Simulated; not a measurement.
Problem. Species: Th+. Configuration: [Rn] 7s2 7p1 (not the ground configuration). Calculated with a radial shooting solver on a logarithmic mesh with Libxc functionals: Dirac Kohn-Sham, PBEsol, spin-unpolarised, spherical densities, finite nucleus; open shells fill j = l - 1/2 first; Fermi nuclear charge, rms radius 5.7848 fm.

Spin-orbit splittings of the eigenvalues, e(l+1/2) - e(l-1/2), with zeta = 2 splitting/(2l+1) and mean radii in bohr:

| shell | occ. | splitting (eV) | zeta (eV) | <r> j=l-1/2 | <r> j=l+1/2 |
|---|---|---|---|---|---|
| 2p | 6 | 3431 | 2287 | 0.04747 | 0.05742 |
| 3p | 6 | 785.7 | 523.8 | 0.1431 | 0.1610 |
| 3d | 10 | 161.3 | 64.53 | 0.1390 | 0.1444 |
| 4p | 6 | 202.6 | 135.1 | 0.3304 | 0.3665 |
| 4d | 10 | 37.49 | 14.99 | 0.3644 | 0.3753 |
| 4f | 14 | 9.558 | 2.731 | 0.3676 | 0.3732 |
| 5p | 6 | ? | ? | 0.7286 | 0.8078 |
| 5d | 10 | 6.848 | 2.739 | 0.9135 | 0.9419 |
| 6p | 6 | 8.141 | 5.427 | 1.699 | 1.909 |
| 7p | 1 | 1.158 | 0.7723 | 4.273 | 4.734 |

Estimate the 5p splitting.

Solution. 46.53 eV (zeta = 31.02 eV).

Cost: the calculation behind this needed 0.21 s on one thread of Intel Xeon Platinum 8375C. The host was shared with other jobs.
